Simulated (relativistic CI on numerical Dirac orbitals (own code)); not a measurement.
## Sensitivity of the levels of Db IX to α and to the nuclear radius

Method of calculation: Dirac-Coulomb-Breit CI, separate exchange-only KLI orbitals for each configuration, derivatives by finite differences, unscaled Slater integrals, QED left out (own radial code, finite nucleus).

Configuration list (outside the closed core [Xe] 4f14 5d10): 5f11 6s2 6p6, 5f13 6s2 6p4, 5f12 6s2 6p5, 5f13 6s 6p5, 5f13 6p6, 5f12 6s2 6p4 7s, 5f12 6s 6p6, 5f9 6s2 6p6 7s2. Levels of other configurations are missing.

With x = (α/α₀)² − 1 an excitation energy changes as ω = ω₀ + qx; K = 2q/ω₀ is the relative enhancement. Terms are leading LS components, so labels can repeat. The field-shift factor is F = δν/δ⟨r²⟩ for the transition from the lowest level.

Lowest level 5f11 6s2 6p6 4I°_15/2.

| Level | ω₀ (cm⁻¹) | q (cm⁻¹) | K | F (GHz/fm²) |
| --- | --- | --- | --- | --- |
| 5f12 6s2 6p5 4G°_11/2 | 3895.1 | 88180 | 45.3 | -58.4 |
| 5f12 6s2 6p5 4H°_13/2 | 5117.8 | 118200 | 46.2 | -77.9 |
| 5f12 6s2 6p5 2G°_9/2 | 5880.1 | 95120 | 32.4 | -63.4 |
| 5f12 6s2 6p5 4I°_15/2 | 6843.2 | 92050 | 26.9 | -60.3 |
| 5f12 6s2 6p5 2H°_11/2 | 6894.7 | 138800 | 40.3 | -91.6 |
| 5f12 6s2 6p5 2D°_5/2 | 8495.9 | 134600 | 31.7 | -89.9 |
| 5f12 6s2 6p5 2G°_9/2 | 11839.7 | 129400 | 21.9 | -85.4 |
| 5f11 6s2 6p6 2P°_3/2 | 13220.7 | 20250 | 3.06 | -13.3 |
| 5f12 6s2 6p5 2F°_7/2 | 17071.6 | 120400 | 14.1 | -77.7 |
| 5f11 6s2 6p6 2G°_9/2 | 17345.1 | 69320 | 7.99 | -42.3 |
| 5f11 6s2 6p6 2H°_11/2 | 19141.8 | 60700 | 6.34 | -34.3 |
| 5f13 6s2 6p4 2D°_3/2 | 22501.0 | 208400 | 18.5 | -137 |
| 5f12 6s2 6p5 2P°_1/2 | 22878.7 | 122100 | 10.7 | -77.5 |
| 5f12 6s2 6p5 2F°_7/2 | 24169.2 | 130300 | 10.8 | -78.7 |
| 5f11 6s2 6p6 4I°_13/2 | 25083.1 | 317.8 | 0.0253 | 25.6 |
| 5f13 6s2 6p4 2F°_7/2 | 25156.4 | 198300 | 15.8 | -135 |
| 5f11 6s2 6p6 2D°_5/2 | 26480.8 | 53650 | 4.05 | -29.2 |
| 5f13 6s2 6p4 4G°_11/2 | 28023.5 | 175000 | 12.5 | -108 |
| 5f12 6s2 6p5 4G°_9/2 | 29113.6 | 123600 | 8.49 | -56.7 |
| 5f12 6s2 6p5 4H°_11/2 | 30432.9 | 135900 | 8.93 | -67.8 |
| 5f13 6s2 6p4 2D°_5/2 | 33918.0 | 177000 | 10.4 | -110 |
| 5f12 6s2 6p5 4G°_9/2 | 33982.6 | 124800 | 7.34 | -71 |
| 5f12 6s2 6p5 2D°_3/2 | 34572.2 | 97050 | 5.61 | -37.6 |

At this charge configurations can still be misplaced by up to about 7 % of their energy. Terms inside the open d or f shell come out 10 to 20 % too wide with unscaled integrals. Levels and lines within the n = 5 or 6 shells can be off by up to 10 % or somewhat more, and those that change n by about 2 %, since core polarisation is missing. Levels that differ in their count of f electrons can be misplaced by several ten thousand cm⁻¹, since the correlation energy of f electrons is missing or only estimated; rates across such gaps can be off by orders of magnitude.
